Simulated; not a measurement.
Reactions of `C[Si](C)(C)[Al]([F])[F]`.

Calculated with an electronic-structure code (gas phase, PBE0-D4/def2-TZVP geometries, no zero-point term in ΔE). CCSD(T)/CBS is the MP2 limit (def2-TZVPP, def2-QZVPP) plus CCSD(T) − MP2 in def2-TZVPP, frozen cores. This one scheme is used for every species. DFT in def2-TZVPP. Elements past krypton have def2 core potentials. For Ga, Se, Sn outer-core shells are correlated without core-valence functions, which leaves a few kJ/mol of doubt a bond. Scalar relativity is left out up to krypton. One conformer a species, not always the lowest.

| reaction | CCSD(T)/CBS(def2) (eV) |
| --- | --- |
| `C[Si](C)(C)[Al]([F])[F]` + `B[Se]C` → `C[Se][Al]([F])[F]` + `B[Si](C)(C)C` | 0.25 |
| `C[Si](C)(C)[Al]([F])[F]` + `BN` → `[NH2][Al]([F])[F]` + `B[Si](C)(C)C` | 0.90 |
| `C[Si](C)(C)[Al]([F])[F]` + propene → `C=[CH][Al]([F])[F]` + tetramethylsilane | -0.45 |
| `C[Si](C)(C)[Al]([F])[F]` + silanol → `[F][Al]([F])[O][SiH3]` + trimethylsilane | ? |
| `C[Si](C)(C)[Al]([F])[F]` + `Cl[Si](Cl)(Cl)[SeH]` → `C[Si](C)(C)[Se][Si](Cl)(Cl)Cl` + `[F][AlH][F]` | ? |
| `C[Si](C)(C)[Al]([F])[F]` + NH₃ → `[NH2][Al]([F])[F]` + trimethylsilane | -0.92 |
| `C[Si](C)(C)[Al]([F])[F]` + H₂O → trimethylsilanol + `[F][AlH][F]` | ? |
| `C[Si](C)(C)[Al]([F])[F]` + CH₃NH₂ → `C[NH][Al]([F])[F]` + trimethylsilane | -0.90 |
| `C[Si](C)(C)[Al]([F])[F]` + `C[O][Sn]([CH3])([F])[SH]` → `C[O][Sn]([CH3])([F])[Si](C)(C)C` + `[F][Al]([F])[SH]` | -0.76 |
| `C[Si](C)(C)[Al]([F])[F]` + `[F][Ga]([Cl])[Cl]` → `[F][Al]([F])[F]` + `C[Si](C)(C)[Ga]([Cl])[Cl]` | -1.46 |

Task: Fill in the missing values. (Estimate.)

Result: Computed: `C[Si](C)(C)[Al]([F])[F]` + silanol → `[F][Al]([F])[O][SiH3]` + trimethylsilane: -1.57 eV; `C[Si](C)(C)[Al]([F])[F]` + `Cl[Si](Cl)(Cl)[SeH]` → `C[Si](C)(C)[Se][Si](Cl)(Cl)Cl` + `[F][AlH][F]`: -0.96 eV; `C[Si](C)(C)[Al]([F])[F]` + H₂O → trimethylsilanol + `[F][AlH][F]`: -1.03 eV.

Largest T1 diagnostic: 0.013, for `C[O][Sn]([CH3])([F])[SH]`.

Wall times of runs on species here (3 to 24 atoms): PBE0-D4/def2-TZVPP single point (26 runs), 0.2 to 16 s each on 2 to 6 threads, plus one NVIDIA H100 GPU for 6 of the runs; PBE0-D4/def2-TZVP vibrational analysis (21 runs), 0.8 s to 4.7 min each on 2 to 4 threads, plus one NVIDIA H100 GPU for 3 of the runs. They ran on various AMD EPYC, Arm Neoverse and Intel Xeon processors (where recorded). Some hosts and some GPUs were shared with other jobs. The program was a development build.
